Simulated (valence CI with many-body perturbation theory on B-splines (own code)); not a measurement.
## E1 line list for Md LXXXVIII

Calculated by configuration interaction combined with many-body perturbation theory (CI+MBPT): four valence electrons over a frozen Dirac-Fock core [Ne], a basis of 11 s, 11 p, 10 d, 8 f, 5 g, 2 h functions for each j, with the one-electron correlation potential Σ1 (screened to all orders), the two-electron term Σ2, the three-electron term Σ3, Breit, model QED; selected single and double excitations, second order for the rest, scaled by the run's own slope (own B-spline code, finite nucleus).

The last digits are not significant, and no measured levels were compared; by estimate large intervals hold to a few tenths of a per cent, small ones and those within an open d or f shell to about a per cent. Among the levels kept, up to 630 cm⁻¹ of a level comes from second order outside the variational space, and about a tenth of that is noise between levels of different J, which matters for small intervals.

Lines 151 to 200 of 520 in falling wavelength, among levels below 462.77 Ry, chosen from the strongest by gf and those to the six lowest levels. Wavelengths and rates use the calculated energies. Electric multipoles are in the length gauge, E1 and E2 with the static RPA response of the core. Weak lines are less certain than strong ones. Lines between different terms over intervals too small for the method are left out, as are lines whose strength nearly cancels. Where a level lies close to another of its J and parity, the split of strength between their lines is uncertain. The highest levels of a list are the least certain.

Levels are named by their leading jj configuration (3d3/2^4 stands for four electrons in 3d with j = 3/2), which in mixed levels can hold well under half, so a name can repeat and another be missing. Letters in brackets count levels of one name in rising energy.

```
λ vac (nm)                           Upper                           Lower   A (s⁻¹)  S (a.u.) with core polarisation  S without
     1.756  (3s 3p1/2 3p3/2 3d5/2) J=3 [d]      (3s 3p1/2 3p3/2^2) J=2 [b]  1.75e+12                         3.27e-02   3.29e-02
     1.756  (3s 3p1/2 3d3/2 3d5/2) J=1 [a]  (3s 3p1/2 3p3/2 3d3/2) J=1 [a]  7.70e+11                         6.17e-03   6.22e-03
     1.754  (3s 3p1/2 3d3/2 3d5/2) J=4 [b]      (3s 3p1/2 3p3/2 3d3/2) J=4  2.32e+11                         5.56e-03   5.61e-03
     1.753  (3s 3p1/2 3d3/2 3d5/2) J=2 [a]  (3s 3p1/2 3p3/2 3d3/2) J=2 [a]  6.30e+11                         8.38e-03   8.46e-03
     1.752          (3s^2 3p3/2 3d5/2) J=3              (3s^2 3p3/2^2) J=2  2.93e+12                         5.45e-02   5.50e-02
     1.751  (3s 3p1/2 3d3/2 3d5/2) J=4 [c]  (3s 3p1/2 3p3/2 3d3/2) J=3 [c]  7.59e+11                         1.81e-02   1.83e-02
     1.750           (3p1/2^2 3d5/2^2) J=2       (3p1/2^2 3p3/2 3d5/2) J=2  1.28e+12                         1.70e-02   1.71e-02
     1.750      (3s 3p1/2 3d5/2^2) J=1 [b]  (3s 3p1/2 3p3/2 3d5/2) J=1 [c]  8.79e+11                         6.97e-03   7.03e-03
     1.748  (3s 3p1/2 3d3/2 3d5/2) J=1 [a]      (3s 3p1/2 3p3/2 3d3/2) J=0  8.87e+11                         7.02e-03   7.08e-03
     1.747              (3s^2 3d5/2^2) J=0          (3s^2 3p3/2 3d5/2) J=1  3.94e+12                         1.04e-02   1.05e-02
     1.746      (3s 3p1/2 3d5/2^2) J=3 [a]  (3s 3p1/2 3p3/2 3d5/2) J=3 [b]  1.60e+12                         2.94e-02   2.97e-02
     1.744      (3s 3p1/2 3d5/2^2) J=1 [b]  (3s 3p1/2 3p3/2 3d5/2) J=2 [c]  6.83e+11                         5.36e-03   5.41e-03
     1.743          (3s^2 3d3/2 3d5/2) J=4          (3s^2 3p3/2 3d3/2) J=3  1.62e+12                         3.82e-02   3.85e-02
     1.743  (3s 3p1/2 3p3/2 3d5/2) J=4 [c]          (3s 3p1/2 3p3/2^2) J=3  1.41e+12                         3.32e-02   3.35e-02
     1.742      (3s 3p1/2 3d5/2^2) J=2 [b]  (3s 3p1/2 3p3/2 3d5/2) J=2 [b]  1.01e+12                         1.31e-02   1.32e-02
     1.738           (3p1/2^2 3d5/2^2) J=0       (3p1/2^2 3p3/2 3d5/2) J=1  2.02e+12                         5.24e-03   5.29e-03
     1.734              (3s^2 3d5/2^2) J=2          (3s^2 3p3/2 3d5/2) J=2  2.28e+12                         2.93e-02   2.96e-02
     1.734      (3s 3p1/2 3d5/2^2) J=2 [a]  (3s 3p1/2 3p3/2 3d5/2) J=2 [a]  2.02e+12                         2.60e-02   2.62e-02
     1.733          (3s 3p1/2 3d5/2^2) J=5      (3s 3p1/2 3p3/2 3d5/2) J=5  8.04e+11                         2.27e-02   2.29e-02
     1.732              (3s^2 3d5/2^2) J=4          (3s^2 3p3/2 3d5/2) J=4  9.06e+11                         2.09e-02   2.11e-02
     1.729      (3s 3p3/2^2 3d5/2) J=3 [c]                (3s 3p3/2^3) J=2  2.28e+12                         4.07e-02   4.10e-02
     1.729       (3p1/2^2 3d3/2 3d5/2) J=3      (3s 3p1/2 3d3/2^2) J=2 [a]  4.15e+11                         7.40e-03   7.46e-03
     1.728           (3p1/2^2 3d5/2^2) J=4       (3p1/2^2 3p3/2 3d5/2) J=4  4.23e+11                         9.70e-03   9.78e-03
     1.724  (3s 3p1/2 3d3/2 3d5/2) J=4 [c]  (3s 3p1/2 3p3/2 3d3/2) J=3 [b]  7.26e+11                         1.65e-02   1.67e-02
     1.722      (3s 3p3/2^2 3d5/2) J=2 [b]                (3s 3p3/2^3) J=2  5.03e+11                         6.34e-03   6.39e-03
     1.721          (3s 3p1/2^2 3d5/2) J=2          (3s 3p1/2^2 3p3/2) J=2  2.20e+11                         2.77e-03   2.80e-03
     1.718      (3s 3p1/2 3d5/2^2) J=1 [a]  (3s 3p1/2 3p3/2 3d5/2) J=1 [a]  8.98e+11                         6.75e-03   6.81e-03
     1.712      (3s 3p1/2 3d5/2^2) J=4 [a]  (3s 3p1/2 3p3/2 3d5/2) J=4 [a]  8.77e+11                         1.96e-02   1.97e-02
     1.706  (3s 3p1/2 3d3/2 3d5/2) J=3 [b]  (3s 3p1/2 3p3/2 3d3/2) J=3 [a]  3.07e+11                         5.27e-03   5.32e-03
     1.680  (3s 3p1/2 3p3/2 3d5/2) J=3 [c]      (3s 3p1/2 3p3/2^2) J=2 [a]  2.85e+11                         4.67e-03   4.71e-03
    0.9002              (3s^2 3p3/2^2) J=2          (3s^2 3p1/2 3d3/2) J=2  4.93e+09                         8.87e-06   8.98e-06
    0.8959              (3s^2 3p3/2^2) J=2          (3s 3p1/2^2 3p3/2) J=1  4.34e+10                         7.69e-05   7.77e-05
    0.8768              (3s^2 3p3/2^2) J=0          (3s 3p1/2^2 3p3/2) J=1  3.91e+10                         1.30e-05   1.32e-05
    0.8757              (3s^2 3p3/2^2) J=2          (3s 3p1/2^2 3p3/2) J=2  1.47e+10                         2.43e-05   2.46e-05
    0.6534      (3s 3p3/2 3d3/2^2) J=3 [a]              (3s^2 3d3/2^2) J=2  2.70e+12                         2.60e-03   2.63e-03
    0.6495      (3s 3p3/2^2 3d5/2) J=4 [a]          (3s^2 3p3/2 3d5/2) J=3  6.50e+12                         7.91e-03   7.99e-03
    0.6435          (3s 3p3/2^2 3d5/2) J=0          (3s^2 3p3/2 3d5/2) J=1  1.41e+13                         1.86e-03   1.88e-03
    0.6430      (3s 3p3/2^2 3d3/2) J=3 [a]          (3s^2 3p3/2 3d3/2) J=2  8.80e+12                         8.09e-03   8.17e-03
    0.6416  (3s 3p1/2 3p3/2 3d3/2) J=2 [a]          (3s^2 3p1/2 3d3/2) J=2  7.90e+11                         5.15e-04   5.20e-04
    0.6404      (3s 3p1/2 3p3/2^2) J=2 [a]          (3s^2 3p1/2 3p3/2) J=2  1.53e+11                         9.88e-05   1.00e-04
    0.6394  (3s 3p1/2 3p3/2 3d3/2) J=2 [a]          (3s 3p1/2^2 3p3/2) J=1  7.92e+11                         5.11e-04   5.16e-04
    0.6393  (3s 3p1/2 3p3/2 3d5/2) J=2 [a]          (3s^2 3p1/2 3d5/2) J=2  4.75e+12                         3.06e-03   3.10e-03
    0.6392      (3s 3p3/2 3d3/2^2) J=2 [a]  (3s 3p1/2 3p3/2 3d3/2) J=1 [d]  8.34e+12                         5.37e-03   5.43e-03
    0.6383  (3s 3p1/2 3p3/2 3d3/2) J=1 [a]          (3s^2 3p1/2 3d3/2) J=2  4.66e+11                         1.79e-04   1.81e-04
    0.6381      (3s 3p3/2^2 3d3/2) J=2 [b]          (3s^2 3p3/2 3d3/2) J=1  7.76e+12                         4.98e-03   5.03e-03
    0.6371      (3s 3p1/2 3p3/2 3d3/2) J=0          (3s 3p1/2^2 3p3/2) J=1  3.26e+11                         4.16e-05   4.20e-05
    0.6366          (3s 3p3/2^2 3d5/2) J=5          (3s^2 3p3/2 3d5/2) J=4  1.29e+13                         1.81e-02   1.83e-02
    0.6363      (3s 3p1/2 3p3/2^2) J=2 [a]          (3s^2 3p1/2 3p3/2) J=1  8.93e+12                         5.68e-03   5.74e-03
    0.6356  (3s 3p1/2 3p3/2 3d3/2) J=2 [c]          (3s^2 3p1/2 3d3/2) J=1  4.19e+12                         2.66e-03   2.69e-03
    0.6356   (3p1/2 3p3/2^2 3d3/2) J=1 [a]  (3s 3p1/2 3p3/2 3d3/2) J=1 [c]  6.95e+12                         2.64e-03   2.67e-03
```

The calculation behind this needed 2.1 min on one thread of Arm Neoverse V1. The host was shared with other jobs.
